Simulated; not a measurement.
**Nudged elastic band run: BrF$_{4}$H$_{3}$NTa**

The input (input.yaml):

```yaml
crystal:
  periodic: [false, false, false]
  atoms:
    - { symbol: Ta, position_ang: [-0.022624, 0.415128, -0.0609] }
    - { symbol: "N", position_ang: [1.919327, 0.30133, 0.099642] }
    - { symbol: H, position_ang: [2.419756, 0.512699, 0.944994] }
    - { symbol: H, position_ang: [2.530771, 0.117227, -0.676216] }
    - { symbol: F, position_ang: [-0.067401, 0.852326, 1.770488] }
    - { symbol: F, position_ang: [0.183071, -0.025901, -1.880308] }
    - { symbol: F, position_ang: [-0.778662, 2.061338, -0.508401] }
    - { symbol: F, position_ang: [-1.042179, -1.117952, 0.236979] }
    - { symbol: Br, position_ang: [2.005774, -3.916434, 1.302019] }
    - { symbol: H, position_ang: [2.695166, -2.729561, 0.992703] }
basis:
  gaussian: { orbitals: def2-SVP }
hamiltonian:
  xc: hf
neb:
  order_check: false
  images: 5
  f_tol: 0.03
  max_iterations: 60
  final_atoms:
    - { symbol: Ta, position_ang: [0.02567036, -0.50331345, 0.19564143] }
    - { symbol: "N", position_ang: [2.31271257, -0.03014982, 0.2238531] }
    - { symbol: H, position_ang: [2.52737507, 0.62103387, 0.96499795] }
    - { symbol: H, position_ang: [2.59137675, 0.39591496, -0.64799964] }
    - { symbol: F, position_ang: [0.18451537, 0.07804987, 1.97735196] }
    - { symbol: F, position_ang: [0.44728182, -0.94949482, -1.58170455] }
    - { symbol: F, position_ang: [0.01284181, 1.30355793, -0.32599479] }
    - { symbol: F, position_ang: [-1.80826675, -0.74256418, 0.12954556] }
    - { symbol: Br, position_ang: [0.66216345, -2.85483918, 0.92332934] }
    - { symbol: H, position_ang: [2.88732855, -0.8479952, 0.36197965] }
  initial_path:
    images:
      - { positions_ang: [[-0.022624, 0.415128, -0.0609], [1.919327, 0.30133, 0.099642], [2.419756, 0.512699, 0.944994], [2.530771, 0.117227, -0.676216], [-0.067401, 0.852326, 1.770488], [0.183071, -0.025901, -1.880308], [-0.778662, 2.061338, -0.508401], [-1.042179, -1.117952, 0.236979], [2.005774, -3.916434, 1.302019], [2.695166, -2.729561, 0.992703]] }
      - { positions_ang: [[-0.01237511, 0.28127131, -0.04509321], [2.11876774, 0.19031059, 0.0679501], [2.62417857, 0.16216293, 0.88985462], [2.70787227, 0.23026063, -0.70508476], [-0.04663827, 0.5845662, 1.81904156], [0.12916672, -0.02457758, -1.90124131], [-0.82788275, 1.94149669, -0.35591352], [-1.02380812, -1.29192685, 0.16135379], [1.63213825, -3.39246403, 1.37704259], [2.54157968, -2.21089989, 0.91309014]] }
      - { positions_ang: [[-0.00212621, 0.14741462, -0.02928642], [2.31820849, 0.07929117, 0.0362582], [2.82860114, -0.18837314, 0.83471525], [2.88497354, 0.34329426, -0.73395353], [-0.02587553, 0.31680641, 1.86759511], [0.07526244, -0.02325416, -1.92217462], [-0.87710349, 1.82165537, -0.20342604], [-1.00543723, -1.4659017, 0.08572857], [1.25850249, -2.86849406, 1.45206619], [2.38799337, -1.69223878, 0.83347729]] }
      - { positions_ang: [[0.00812268, 0.01355793, -0.01347963], [2.51764923, -0.03172824, 0.0045663], [3.03302372, -0.53890921, 0.77957587], [3.06207481, 0.4563279, -0.76282229], [-0.0051128, 0.04904661, 1.91614867], [0.02135816, -0.02193074, -1.94310793], [-0.92632424, 1.70181406, -0.05093857], [-0.98706635, -1.63987655, 0.01010336], [0.88486674, -2.34452409, 1.52708978], [2.23440705, -1.17357767, 0.75386443]] }
      - { positions_ang: [[0.01397191, -0.15873253, 0.05622739], [2.44933701, -0.0312021, 0.0776619], [2.86447417, -0.15226152, 0.84138323], [2.90517545, 0.43619025, -0.72454807], [0.05809659, 0.05871436, 1.93654977], [0.16333271, -0.33111877, -1.82264013], [-0.61326889, 1.56906202, -0.14262398], [-1.26079982, -1.34077243, 0.04991743], [0.81063231, -2.51462912, 1.3258363], [2.45204755, -1.06505018, 0.62323617]] }
      - { positions_ang: [[0.01982113, -0.33102299, 0.12593441], [2.38102479, -0.03067596, 0.1507575], [2.69592462, 0.23438618, 0.90319059], [2.7482761, 0.4160526, -0.68627386], [0.12130598, 0.06838212, 1.95695086], [0.30530727, -0.64030679, -1.70217234], [-0.30021354, 1.43630998, -0.23430938], [-1.53453328, -1.0416683, 0.08973149], [0.73639788, -2.68473415, 1.12458282], [2.66968805, -0.95652269, 0.49260791]] }
      - { positions_ang: [[0.02567036, -0.50331345, 0.19564143], [2.31271257, -0.03014982, 0.2238531], [2.52737507, 0.62103387, 0.96499795], [2.59137675, 0.39591496, -0.64799964], [0.18451537, 0.07804987, 1.97735196], [0.44728182, -0.94949482, -1.58170455], [0.01284181, 1.30355793, -0.32599479], [-1.80826675, -0.74256418, 0.12954556], [0.66216345, -2.85483918, 0.92332934], [2.88732855, -0.8479952, 0.36197965]] }
```

Command:

```bash
$ dft run input.yaml --threads 4 --pin off --max-ram 5120MiB --backend cpu --events-out ev --progress --plain --runs-dir out
```

Output, in part (warnings, iteration lines, the closing report on the highest movable image, with atoms numbered from 0):

```
NEB end point (image 0): max|allowed force component| = 1.806e-2 eV/Å (the criterion of neb.relax_end_points is 1.000e-2)
NEB end point (image 6): max|allowed force component| = 1.114e-2 eV/Å (the criterion of neb.relax_end_points is 1.000e-2)
NEB iter   1: max|band force component| = 9.993e0 eV/Å  barrier→ = 6.4043 eV  barrier← = 7.9927 eV  Δτ_max = 0.2000 Å  (287 SCF iters)
NEB iter   2: max|band force component| = 3.848e0 eV/Å  barrier→ = 3.1222 eV  barrier← = 4.7106 eV  Δτ_max = 0.2000 Å  (208 SCF iters)
NEB iter   3: max|band force component| = 3.204e0 eV/Å  barrier→ = 2.1159 eV  barrier← = 3.7043 eV  Δτ_max = 0.1965 Å  (202 SCF iters)
NEB iter   4: max|band force component| = 1.586e0 eV/Å  barrier→ = 1.2890 eV  barrier← = 2.8774 eV  Δτ_max = 0.1980 Å  (199 SCF iters)
NEB iter   5: max|band force component| = 7.492e-1 eV/Å  barrier→ = 0.9935 eV  barrier← = 2.5819 eV  Δτ_max = 0.1981 Å  (193 SCF iters)
NEB iter   6: max|band force component| = 1.081e0 eV/Å  barrier→ = 0.8246 eV  barrier← = 2.4130 eV  Δτ_max = 0.1000 Å  (191 SCF iters)
NEB iter   7: max|band force component| = 4.985e-1 eV/Å  barrier→ = 0.7441 eV  barrier← = 2.3325 eV  CI = image 3  Δτ_max = 0.1982 Å  (194 SCF iters)
NEB iter   8: max|band force component| = 6.275e-1 eV/Å  barrier→ = 0.7358 eV  barrier← = 2.3242 eV  CI = image 3  Δτ_max = 0.0989 Å  (192 SCF iters)
NEB iter   9: max|band force component| = 5.186e-1 eV/Å  barrier→ = 0.7106 eV  barrier← = 2.2990 eV  CI = image 3  Δτ_max = 0.1976 Å  (194 SCF iters)
NEB iter  10: max|band force component| = 4.260e-1 eV/Å  barrier→ = 0.6724 eV  barrier← = 2.2608 eV  CI = image 3  Δτ_max = 0.1978 Å  (193 SCF iters)
NEB iter  11: max|band force component| = 3.587e-1 eV/Å  barrier→ = 0.6569 eV  barrier← = 2.2453 eV  CI = image 3  Δτ_max = 0.1343 Å  (195 SCF iters)
NEB iter  12: max|band force component| = 1.404e-1 eV/Å  barrier→ = 0.6537 eV  barrier← = 2.2421 eV  CI = image 3  Δτ_max = 0.0695 Å  (193 SCF iters)
NEB iter  13: max|band force component| = 1.482e-1 eV/Å  barrier→ = 0.6510 eV  barrier← = 2.2394 eV  CI = image 3  Δτ_max = 0.0346 Å  (197 SCF iters)
NEB iter  14: max|band force component| = 7.844e-2 eV/Å  barrier→ = 0.6500 eV  barrier← = 2.2384 eV  CI = image 3  Δτ_max = 0.0189 Å  (203 SCF iters)
NEB iter  15: max|band force component| = 2.221e-2 eV/Å  barrier→ = 0.6500 eV  barrier← = 2.2384 eV  CI = image 3  Δτ_max = 0.0000 Å  (521 SCF iters)
Total energy: -83875.10669432 eV, -3082.3533184272 hartree
Atom 0 at     0.105273    -0.078905     0.095583 Å, force    -0.006517    -0.015989     0.012007 eV/Å
Atom 1 at     2.174070     0.034410     0.228017 Å, force     0.010669    -0.000775    -0.000504 eV/Å
Atom 2 at     2.609082     0.491776     1.013142 Å, force     0.000324     0.001242    -0.003920 eV/Å
Atom 3 at     2.732511     0.143364    -0.603328 Å, force    -0.001374     0.001228     0.002651 eV/Å
Atom 4 at     0.181892     0.231581     1.943288 Å, force     0.004271     0.002538    -0.002043 eV/Å
Atom 5 at     0.456272    -0.557694    -1.682875 Å, force     0.004599    -0.000473    -0.003791 eV/Å
Atom 6 at    -0.524777     1.600153    -0.318097 Å, force    -0.004200     0.004346    -0.000312 eV/Å
Atom 7 at    -1.434535    -1.125272     0.208222 Å, force    -0.010441     0.006968    -0.004922 eV/Å
Atom 8 at     1.376689    -2.793744     0.782928 Å, force     0.000033    -0.009034    -0.000082 eV/Å
Atom 9 at     2.166522    -1.475469     0.554119 Å, force     0.002637     0.009950     0.000913 eV/Å
Dipole moment:     0.678201     0.422999    -0.041505 e Å
```

The run converged. Neighbouring images differ by up to 1.5 eV, so the band resolves the path poorly. A vibrational analysis at the climbing image gives one clearly imaginary mode, 987i cm⁻¹: a first-order saddle point. The orbitals stay closed-shell, which can raise the energy where a bond breaks towards radicals; this wasn't checked here.

Final band (atoms are numbered from 1 in the order of the input):

```tsv
image	path coordinate (Å)	energy (kJ/mol)	Br9–H10 (Å)	Ta1–Br9 (Å)	N2–H10 (Å)
0	0.00	0.0	1.41	4.97	3.25
1	0.84	2.4	1.41	4.38	2.61
2	1.69	19.4	1.41	3.69	2.30
3	2.53	62.7	1.55	3.08	1.54
4	3.14	-82.2	2.11	2.78	1.05
5	3.75	-141.7	2.63	2.58	1.01
6	4.36	-153.3	3.05	2.54	1.01
```

Time of the run: 3.5 min on 4 threads of Arm Neoverse V1, with other jobs on the host, peak memory 0.49 GiB.
